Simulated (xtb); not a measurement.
Br4Sn, charge +2, triplet, geometry from GFN2-xTB of the parent state (such geometries of metal compounds can be far from the true shape) (a state made from the parent by changing its charge; the spin is typed, not shown lowest); GFN2-xTB in xtb.

Input for xtb:
```
$ xtb mol.xyz --gfn 2 --chrg 2 --uhf 2 --json

# file mol.xyz
5

Br    -0.97354049     2.40773642    -0.82306941
Sn    -0.00000000     0.00000000     0.00000000
Br    -1.87526805    -1.93047420    -0.42315263
Br     0.59546147     0.12105192     2.65578446
Br     2.25334707    -0.59831415    -1.40956242
```

Task: Write the output that xtb gives for this input, abridged.

Result: 
```
   ID    Z sym.   atoms
    1   35 Br     1, 3-5
    2   50 Sn     2

           -------------------------------------------------
          |                Calculation Setup                |
           -------------------------------------------------

           -------------------------------------------------
          |                 G F N 2 - x T B                 |
           -------------------------------------------------

          ...................................................
          :                      SETUP                      :
          :.................................................:
          :  # basis functions                  50          :
          :  # atomic orbitals                  45          :
          :  # shells                           15          :
          :  # electrons                        30          :
          :  max. iterations                   250          :
          :  Hamiltonian                  GFN2-xTB          :
          :  restarted?                      false          :
          :  GBSA solvation                  false          :
          :  PC potential                    false          :
          :  electronic temp.          300.0000000     K    :
          :  accuracy                    1.0000000          :
          :  -> integral cutoff          0.2500000E+02      :
          :  -> integral neglect         0.1000000E-07      :
          :  -> SCF convergence          0.1000000E-05 Eh   :
          :  -> wf. convergence          0.1000000E-03 e    :
          :  Broyden damping             0.4000000          :
          :  net charge                          2          :
          :  unpaired electrons                  2          :
          ...................................................

 iter      E             dE          RMSdq      gap      omega  full diag
   1    -14.9220778 -0.149221E+02  0.133E+01    0.90       0.0  T
   2    -10.5629681  0.435911E+01  0.196E+01    5.50       1.0  T
   3    -17.2715026 -0.670853E+01  0.542E+00    0.92       1.0  T
   4    -17.3383011 -0.667985E-01  0.396E+00    0.87       1.0  T
   5    -17.3465727 -0.827158E-02  0.113E+00    0.77       1.0  T
   6    -17.2954404  0.511323E-01  0.193E+00    0.76       1.0  T
   7    -17.2382594  0.571810E-01  0.409E+00    0.71       1.0  T
   8    -17.2702577 -0.319983E-01  0.398E+00    0.73       1.0  T
   9    -17.3473326 -0.770749E-01  0.693E-01    0.75       1.0  T
[...]
         :: total energy             -17.346604378532 Eh    ::
[...]
             Fermi-level           -0.8163764 Eh          -22.2147 eV

     #   Z          covCN         q      C6AA      α(0)
     1  35 Br       0.793     0.343   175.472    21.357
     2  50 Sn       3.170     0.629   341.694    35.701
     3  35 Br       0.793     0.343   175.472    21.357
     4  35 Br       0.793     0.343   175.472    21.357
     5  35 Br       0.793     0.343   175.472    21.357

 Mol. C6AA /au·bohr⁶  :       5084.730655
 Mol. C8AA /au·bohr⁸  :     392825.461761
 Mol. α(0) /au        :        121.127882

Wiberg/Mayer (AO) data.
largest (>0.10) Wiberg bond orders for each atom

 ---------------------------------------------------------------------------
     #   Z sym  total        # sym  WBO       # sym  WBO       # sym  WBO
 ---------------------------------------------------------------------------
     1  35 Br   1.557 --     2 Sn   0.658     4 Br   0.300     3 Br   0.300
                             5 Br   0.300
     2  50 Sn   2.630 --     1 Br   0.658     5 Br   0.658     4 Br   0.658
                             3 Br   0.658
     3  35 Br   1.557 --     2 Sn   0.658     4 Br   0.300     1 Br   0.300
                             5 Br   0.300
     4  35 Br   1.557 --     2 Sn   0.658     3 Br   0.300     1 Br   0.300
                             5 Br   0.300
     5  35 Br   1.557 --     2 Sn   0.658     4 Br   0.300     3 Br   0.300
                             1 Br   0.300
 ---------------------------------------------------------------------------

Topologies differ in total number of bonds
Writing topology from bond orders to xtbtopo.mol

molecular dipole:
                 x           y           z       tot (Debye)
 q only:       -0.000       0.000       0.000
   full:        0.000      -0.000      -0.000       0.000
molecular quadrupole (traceless):
                xx          xy          yy          xz          yz          zz
 q only:       -0.000      -0.000       0.000       0.000      -0.000       0.000
  q+dip:       -0.000      -0.000       0.000       0.000      -0.000       0.000
   full:       -0.000       0.000       0.000      -0.000       0.000      -0.000

           -------------------------------------------------
          | TOTAL ENERGY              -17.346604378532 Eh   |
          | GRADIENT NORM               0.000341658405 Eh/α |
          | HOMO-LUMO GAP               0.774997597724 eV   |
           -------------------------------------------------

normal termination of xtb
```
